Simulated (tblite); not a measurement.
Compound: C₁₈H₁₂.
InChI=1S/C18H12/c1-2-6-14-10-18-12-16-8-4-3-7-15(16)11-17(18)9-13(14)5-1/h1-12H

Computed geometry: GFN2-xTB, gas phase.

Take the most abundant isotopes and a rigid rotor. 

(1) What are A, B and C (cm⁻¹)?

(2) Classify the top.

(3) What does the inertial defect say?

(4) List the rotational levels J(Ka,Kc) to J = 4 (K).

(5) Estimate the classical rotational partition function at 25 K, 50 K and 200 K.

Results:

(1) Ia = 303.98, Ib = 2334.47, Ic = 2638.45 u·Å²; 505379 MHz·u·Å²/I gives 1663, 216.5 and 191.5 MHz, that is A = 0.05546, B = 0.00722, C = 0.00639 cm⁻¹.

(2) A near-prolate asymmetric top. Ray's parameter κ = (2B − A − C)/(A − C) = -0.966; −1 is the prolate and +1 the oblate limit.

(3) Planar: Δ = Ic − Ia − Ib = 0.00 u·Å². For a rigid frame Δ = −2 Σ m c², so it vanishes when all atoms lie in the ab plane; here none is more than 0.01 Å from it.

(4) Above 0(0,0), as E/k:
J = 1: 1(0,1) 0.020, 1(1,1) 0.089, 1(1,0) 0.090
J = 2: 2(0,2) 0.059, 2(1,2) 0.127, 2(1,1) 0.131, 2(2,1) 0.339, 2(2,0) 0.339
J = 3: 3(0,3) 0.117, 3(1,3) 0.184, 3(1,2) 0.191, 3(2,2) 0.397, 3(2,1) 0.398, 3(3,1) 0.747, 3(3,0) 0.747
J = 4: 4(0,4) 0.196, 4(1,4) 0.260, 4(1,3) 0.272, 4(2,3) 0.476, 4(2,2) 0.476, 4(3,2) 0.826, 4(3,1) 0.826, 4(4,1) 1.316, 4(4,0) 1.316
Those of J = 1 are B + C, A + C and A + B.

(5) Point group D2h, symmetry number σ = 4; q = (√π/σ)·√((kT/h)³/(ABC)), k/h = 20836.6 MHz/K: 20100 at 25 K, 56800 at 50 K, 454000 at 200 K.

Its GFN2-xTB frequencies are all real (lowest 50 cm⁻¹). No vibrational averaging or centrifugal distortion is included, and the geometry carries the error of its method.

Hardware: Arm Neoverse V2, one thread, shared host with 32 logical CPUs at a one-minute load of 14. Cost: 0.23 s wall. This is the geometry optimisation.
